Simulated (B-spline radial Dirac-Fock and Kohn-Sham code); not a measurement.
No¹⁷⁺: scattering cross sections and density moments

System: No¹⁷⁺ in the configuration [Xe] 4f14 5d10 5f5 6s2.

The run's input, task.json:

```json
{"items": [{
  "Z": 102,
  "q": 17,
  "cfg": [[1, 0, 2], [2, 0, 2], [2, 1, 6], [3, 0, 2], [3, 1, 6], [3, 2, 10], [4, 0, 2], [4, 1, 6], [4, 2, 10], [4, 3, 14], [5, 0, 2], [5, 1, 6], [5, 2, 10], [5, 3, 5], [6, 0, 2]],
  "A": 259,
  "rrms": 5.8989,
  "do": ["scatter"],
  "s": [0.0, 0.05, 0.1, 0.15, 0.2, 0.25, 0.3, 0.35, 0.4, 0.45, 0.5, 0.6, 0.7, 0.8, 0.9, 1.0, 1.1, 1.2, 1.4, 1.6, 1.8, 2.0, 2.5, 3.0, 3.5, 4.0, 5.0, 6.0],
  "pz": [0, 0.1, 0.2, 0.3, 0.4, 0.5, 0.6, 0.8, 1.0, 1.2, 1.4, 1.6, 1.8, 2.0, 2.5, 3.0, 4.0, 5.0, 7.0, 10.0, 15.0, 20.0, 30.0, 40.0, 60.0, 100.0],
  "hv_scatter": [5000, 8047.8, 10000, 17479.3, 20000, 50000, 100000, 500000]
}]}
```

Command: `python xray_run.py task.json out`

Method: configuration-average Dirac-Fock orbitals. Computed with a radial finite-basis atomic code.

- Sum of ⟨r⟩: 29.67 bohr
- Sum of ⟨r²⟩: 17.90 bohr²
- Sum of ⟨1/r⟩: 944.22 per bohr
- Langevin diamagnetic susceptibility: -14.2 × 10⁻⁶ cm³/mol
- Lamb shielding (α²/3)Σ⟨1/r⟩: 16760 ppm

Coherent scattering is the Thomson cross section weighted by f₀², without anomalous dispersion; incoherent scattering is Klein-Nishina weighted by S. The Lamb formula is the non-relativistic shielding expression. Electron correlation is left out.

```
hν (keV)  coherent (b)  incoherent (b)  incoherent per electron (b)
       5          3865           4.449                       0.0523
  8.0478          3017           8.023                       0.0944
      10          2574           10.15                        0.119
 17.4793          1534           16.93                        0.199
      20          1322           18.72                        0.220
      50         389.2           29.41                        0.346
     100         130.0           32.78                        0.386
     500         7.542           23.62                        0.278
```

Incoherent scattering overtakes coherent scattering between 100 and 500 keV.
